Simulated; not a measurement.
## Reading a saddle point

A first-order saddle point of C3H11AlS, closed shell, PBE0-D4/def2-TZVP, with one imaginary mode of 915i cm⁻¹:

```
16
angstrom
Al -0.0731 -0.2092 -0.2114
C 0.7451 1.4167 0.8168
C 0.9115 -0.5205 -1.8696
C -2.0146 -0.2794 0.0038
H 0.9843 -0.0671 1.3174
S 0.9792 -1.6201 1.4930
H 0.2556 2.0926 0.0969
H 0.3830 1.7260 1.8005
H 1.8145 1.6278 0.7449
H 0.6306 -1.4724 -2.3308
H 0.7097 0.2662 -2.6046
H 1.9935 -0.5418 -1.7082
H -2.5116 0.4231 -0.6743
H -2.3316 -0.0254 1.0198
H -2.4070 -1.2753 -0.2243
H -0.0690 -1.5411 2.3300
```

Computed with an electronic-structure code (basis: def2-TZVPP and def2-QZVPP); correlated methods freeze the cores. Extrapolation: Hartree–Fock as exp(−7.88 √X), correlation as X^−2.97.

(1) Which contacts change along the imaginary mode, and what lies on either side? (Judge from chemistry; the calculation decides.)

(2) Which side is lower, and how far does the saddle lie above each? (Judge from chemistry; the value comes from the calculation.)

No T1 diagnostic of these runs exceeds 0.010.

## Answers

(1) The calculation gives: The step is C₃H₉Al ([CH3][Al]([CH3])[CH3]) + H₂S → C₂H₇AlS ([CH3][Al]([CH3])[SH]) + CH₄, with the molecules in contact on both sides. Shortening one way: Al1–S6, C2–H5; lengthening the same way: Al1–C2, H5–S6.
| pair | one side (Å) | saddle (Å) | other side (Å) |
| --- | --- | --- | --- |
| Al1–S6 | 2.60 | 2.45 | 2.20 |
| C2–H5 | 3.38 | 1.58 | 1.09 |
| Al1–C2 | 1.97 | 2.09 | 3.18 |
| H5–S6 | 1.34 | 1.56 | 3.18 |

(2) The calculation gives: The side with Al1–S6, C2–H5 short is lower by 1.026 eV; the saddle lies 1.719 eV above it and 0.693 eV above the other (CCSD(T) at an estimated basis limit (MP2 extrapolated from triple and quadruple zeta, plus CCSD(T) − MP2 in triple zeta); electronic energies).

Exchanges of this kind with a chalcogen hydride build sulfide and selenide films.

Labels in which every atom is bracketed show which atoms are joined, not bond orders.

For scale, one of the runs: CCSD(T)/def2-TZVPP, 331 basis functions, launched by `dft run in.yaml --threads 8 --pin off --events-out ev --progress --plain --max-ram 19148MiB`. The run took 5 min on 8 CPU threads of an Arm Neoverse V1 (shared host), with 14 GiB of host memory at its peak.
